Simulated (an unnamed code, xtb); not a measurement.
## Two isomers of C6H4OSe

Structure X: `C#Cc1cc[se]c1O`, a singlet. Structure Y: `C#Cc1cc(O)c[se]1`, a singlet. Both are isolated molecules in the gas phase, relaxed with B3LYP/def2-SVP; the shapes shown needn't be the lowest conformers.

X (Å):

```xyz
12

C    -3.5457   -0.5572   -0.5648
C    -2.6469    0.1988   -0.2449
C    -1.5573    1.0637    0.0604
C    -1.4230    1.8867    1.2423
C    -0.2877    2.6318    1.3111
C    -0.4890    1.1764   -0.8153
O    -0.3204    0.5490   -1.9843
Se    0.8200    2.3743   -0.1951
H    -4.3513   -1.2177   -0.8245
H    -2.1893    1.8990    2.0195
H     0.0153    3.3146    2.1029
H    -1.0932   -0.0235   -2.1354
```

Y (Å):

```yaml
atoms:
  - { symbol: C, position_ang: [-4.0599, -1.1385, -0.4985] }
  - { symbol: C, position_ang: [-3.0849, -0.4215, -0.3784] }
  - { symbol: C, position_ang: [-1.9388, 0.3954, -0.2514] }
  - { symbol: C, position_ang: [-1.8278, 1.6117, 0.3833] }
  - { symbol: C, position_ang: [-0.5239, 2.2020, 0.3421] }
  - { symbol: C, position_ang: [0.4274, 1.4683, -0.3252] }
  - { symbol: O, position_ang: [-0.3377, 3.4033, 0.9476] }
  - { symbol: Se, position_ang: [-0.2776, -0.1280, -1.0019] }
  - { symbol: H, position_ang: [-4.9240, -1.7674, -0.6014] }
  - { symbol: H, position_ang: [-2.6649, 2.0996, 0.8842] }
  - { symbol: H, position_ang: [0.5817, 3.6801, 0.8421] }
  - { symbol: H, position_ang: [1.4746, 1.7307, -0.4741] }
```

Quicker runs give these differences E(Y) − E(X): GFN2-xTB −0.74 kcal/mol; HF/STO-3G +2.68 kcal/mol (at GFN2-xTB geometries); r2SCAN-D4/def2-SVP −0.57 kcal/mol (at GFN2-xTB geometries).

**Question.** Estimate E(Y) − E(X) at the level CCSD(T)/def2-SVP + ΔMP2/def2-TZVPP.

**Answer.** Too close to call at this level: CCSD(T)/def2-SVP + ΔMP2/def2-TZVPP gives E(Y) − E(X) = −0.17 kcal/mol.

Level by level:

```csv
level,geometry,E(Y) − E(X) (kcal/mol),departure from the last row (kcal/mol),"job, with rough time for the two"
GFN2-xTB,GFN2-xTB,−0.74,−0.57,optimisation
HF/STO-3G,GFN2-xTB,+2.68,+2.85,"single point, 1.7 s"
r2SCAN-D4/def2-SVP,GFN2-xTB,−0.57,−0.40,"single point, 6.6 s"
B3LYP/def2-SVP,B3LYP/def2-SVP,−0.27,−0.10,"optimisation, 63 s"
HF/def2-SVP,B3LYP/def2-SVP,+0.41,+0.58,part of the CCSD(T) run
MP2/def2-SVP,B3LYP/def2-SVP,−0.54,−0.37,part of the CCSD(T) run
CCSD(T)/def2-SVP,B3LYP/def2-SVP,+0.08,+0.25,single point
CCSD(T)/def2-SVP + ΔMP2/def2-TZVPP,B3LYP/def2-SVP,−0.17,,"single point, 3.3 min"
```

As drawn, both hold the same kinds of bond in the same numbers.

The largest departure from CCSD(T)/def2-SVP + ΔMP2/def2-TZVPP is that of HF/STO-3G, 2.85 kcal/mol. The last row adds to CCSD(T) the change of the MP2 difference between the two basis sets, here −0.25 kcal/mol.

With thermal terms from frequencies at re-optimised GFN2-xTB minima (ideal gas, soft modes damped towards free rotors, one conformer each, 298.15 K, 1 atm): the zero-point term adds +0.11 kcal/mol; ΔH is −0.12 and ΔG 0.00 kcal/mol.

The correlated steps freeze 16 core orbitals; the filled d shell of Se is correlated, in a basis made for valence electrons. Programs: unnamed code, xtb 6.7.1; the last row on 2 threads of Intel(R) Xeon(R) Processor @ 2.70GHz on a shared host.
